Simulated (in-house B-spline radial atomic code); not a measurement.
Whole-atom quantities along the 24-electron series, configuration 1s2 2s2 2p6 3s2 3p6 3d3/2(4) 3d5/2(2). Breit and QED terms are first order and not part of the total energy; the density at the nucleus is averaged over the nuclear charge. Computed with a B-spline radial code for spherical atoms: Dirac-Hartree-Fock, jj configuration that fills j = l - 1/2 first, finite nuclei.

```json
{"ion": "Es75+", "Z": "99", "E/Z² (Eh)": "-2.8332", "Σ<r²> (bohr²)": "0.27652", "n(0)/Z³ (bohr⁻³)": "9.8432", "Lamb diamagnetic shielding (ppm)": "12119.8", "repulsion over attraction": "0.043698", "Breit energy (eV)": "1157.2", "self-energy (eV)": "1260.67", "vacuum polarisation (eV)": "-335.43"}
{"ion": "Fm76+", "Z": "100", "E/Z² (Eh)": "-2.8457", "Σ<r²> (bohr²)": "0.26921", "n(0)/Z³ (bohr⁻³)": "10.348", "Lamb diamagnetic shielding (ppm)": "12347.2", "repulsion over attraction": "0.043084", "Breit energy (eV)": "1199.96", "self-energy (eV)": "1320.09", "vacuum polarisation (eV)": "-357.28"}
{"ion": "Md77+", "Z": "101", "E/Z² (Eh)": "-2.8584", "Σ<r²> (bohr²)": "0.26214", "n(0)/Z³ (bohr⁻³)": "10.92", "Lamb diamagnetic shielding (ppm)": "12580.8", "repulsion over attraction": "0.042474", "Breit energy (eV)": "1244.12", "self-energy (eV)": "1382.3", "vacuum polarisation (eV)": "-380.77"}
{"ion": "No78+", "Z": "102", "E/Z² (Eh)": "?", "Σ<r²> (bohr²)": "?", "n(0)/Z³ (bohr⁻³)": "?", "Lamb diamagnetic shielding (ppm)": "?", "repulsion over attraction": "?", "Breit energy (eV)": "?", "self-energy (eV)": "?", "vacuum polarisation (eV)": "?"}
{"ion": "Lr79+", "Z": "103", "E/Z² (Eh)": "?", "Σ<r²> (bohr²)": "?", "n(0)/Z³ (bohr⁻³)": "?", "Lamb diamagnetic shielding (ppm)": "?", "repulsion over attraction": "?", "Breit energy (eV)": "?", "self-energy (eV)": "?", "vacuum polarisation (eV)": "?"}
{"ion": "Rf80+", "Z": "104", "E/Z² (Eh)": "-2.898", "Σ<r²> (bohr²)": "0.24227", "n(0)/Z³ (bohr⁻³)": "12.818", "Lamb diamagnetic shielding (ppm)": "13319", "repulsion over attraction": "0.040682", "Breit energy (eV)": "1385.23", "self-energy (eV)": "1587.48", "vacuum polarisation (eV)": "-461.17"}
{"ion": "Db81+", "Z": "105", "E/Z² (Eh)": "-2.9117", "Σ<r²> (bohr²)": "0.23607", "n(0)/Z³ (bohr⁻³)": "13.561", "Lamb diamagnetic shielding (ppm)": "13579.2", "repulsion over attraction": "0.040093", "Breit energy (eV)": "1435.38", "self-energy (eV)": "1662.92", "vacuum polarisation (eV)": "-491.92"}
{"ion": "Sg82+", "Z": "106", "E/Z² (Eh)": "-2.9257", "Σ<r²> (bohr²)": "0.23006", "n(0)/Z³ (bohr⁻³)": "14.358", "Lamb diamagnetic shielding (ppm)": "13847", "repulsion over attraction": "0.039509", "Breit energy (eV)": "1487.19", "self-energy (eV)": "1742.38", "vacuum polarisation (eV)": "-524.86"}
{"ion": "Bh83+", "Z": "107", "E/Z² (Eh)": "-2.9401", "Σ<r²> (bohr²)": "0.22423", "n(0)/Z³ (bohr⁻³)": "15.211", "Lamb diamagnetic shielding (ppm)": "14123", "repulsion over attraction": "0.038929", "Breit energy (eV)": "1540.73", "self-energy (eV)": "1826.19", "vacuum polarisation (eV)": "-560.17"}
{"ion": "Hs84+", "Z": "108", "E/Z² (Eh)": "?", "Σ<r²> (bohr²)": "?", "n(0)/Z³ (bohr⁻³)": "?", "Lamb diamagnetic shielding (ppm)": "?", "repulsion over attraction": "?", "Breit energy (eV)": "?", "self-energy (eV)": "?", "vacuum polarisation (eV)": "?"}
{"ion": "Mt85+", "Z": "109", "E/Z² (Eh)": "-2.9696", "Σ<r²> (bohr²)": "0.21311", "n(0)/Z³ (bohr⁻³)": "17.028", "Lamb diamagnetic shielding (ppm)": "14699.9", "repulsion over attraction": "0.037783", "Breit energy (eV)": "1653.19", "self-energy (eV)": "2004.77", "vacuum polarisation (eV)": "-638.26"}
```

Problem. Fill in the row of No78+.

Solution. E/Z² (Eh): -2.8714; Σ<r²> (bohr²): 0.2553; n(0)/Z³ (bohr⁻³): 11.532; Lamb diamagnetic shielding (ppm): 12820.6; repulsion over attraction: 0.041871; Breit energy (eV): 1289.69; self-energy (eV): 1447.46; vacuum polarisation (eV): -405.88.

Problem. Fill in the row of Lr79+.

Solution. E/Z² (Eh): -2.8845; Σ<r²> (bohr²): 0.24868; n(0)/Z³ (bohr⁻³): 12.123; Lamb diamagnetic shielding (ppm): 13066; repulsion over attraction: 0.041275; Breit energy (eV): 1336.67; self-energy (eV): 1515.75; vacuum polarisation (eV): -432.46.

Problem. Fill in the row of Hs84+.

Solution. E/Z² (Eh): -2.9547; Σ<r²> (bohr²): 0.21858; n(0)/Z³ (bohr⁻³): 16.157; Lamb diamagnetic shielding (ppm): 14408; repulsion over attraction: 0.038352; Breit energy (eV): 1596.1; self-energy (eV): 1913.52; vacuum polarisation (eV): -598.23.

Problem. With what power of Z does the column «Σ<r²> (bohr²)» change over this range?

Solution. A fit of the logarithm of its size against log Z from Z = 99 to 109 has slope -2.71. Unscreened non-relativistic hydrogenic orbitals would give -2.

Time and hardware: 11 timed runs behind this took 0.23 to 0.74 s of wall time each (median 0.37 s), on one thread (processor not recorded).
